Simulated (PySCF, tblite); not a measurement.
Isomers of C4H10SSi2, one GFN2-xTB conformer each. Single-point energies are computed at PBE0/pcSseg-1 (PySCF, gas phase, no added dispersion term), electronic only.

Question: Rank them by PBE0/pcSseg-1 energy, lowest first (kJ/mol).
A. `[CH:1]#[C:2][SiH2:3][S:4][SiH:5]([CH3:6])[CH3:7]` with C2–Si3–S4–Si5 -72°, Si3–S4–Si5–C6 51°
B. `[CH2:1]=[CH:2][Si:3]1([S:4][SiH3:5])[CH2:6][CH2:7]1` with C1–C2–Si3–S4 0°, C2–Si3–S4–Si5 169°

Answer: A (0.0), B (55.7).

As drawn, the lower has a C≡C bond, which the higher lacks; the higher has a three-membered ring and a C=C bond outside aromatic rings, which the lower lacks. GFN2-xTB itself gives, in the same order: 0.0, 47.0. Both levels put the same isomer lowest.

Question: Which frontier levels, dipoles and rotational constants go with these structures?

Answer: 
| SMILES | HOMO (eV, PBE0/pcSseg-1) | LUMO (eV) | dipole (D) | A, B, C (MHz) |
| --- | --- | --- | --- | --- |
| C#C[SiH2]S[SiH](C)C | -7.19 | -0.52 | 2.37 | 1936, 989.4, 806.8 |
| C=C[Si]1(S[SiH3])CC1 | -6.40 | -0.64 | 0.97 | 2051, 1067, 753.6 |

Question: What happens when harmonic zero-point energies from GFN2-xTB frequencies are added?

Answer: 
```json
{"SMILES": "C#C[SiH2]S[SiH](C)C", "ZPE (kJ/mol)": "313.0", "electronic (kJ/mol)": "0.0", "with ZPE (kJ/mol)": "0.0"}
{"SMILES": "C=C[Si]1(S[SiH3])CC1", "ZPE (kJ/mol)": "319.9", "electronic (kJ/mol)": "55.7", "with ZPE (kJ/mol)": "62.6"}
```

The zero-point energies span 6.9 kJ/mol. The order is unchanged.

Wall time of the runs with 17 atoms in the input: PBE0/pcSseg-1 NMR shielding in PySCF (2 runs), 30 to 59 s each. They ran on one thread of Arm Neoverse N1 or Intel Xeon 6975P-C. The times give a sense of scale. The hosts were shared, so the times are rough.
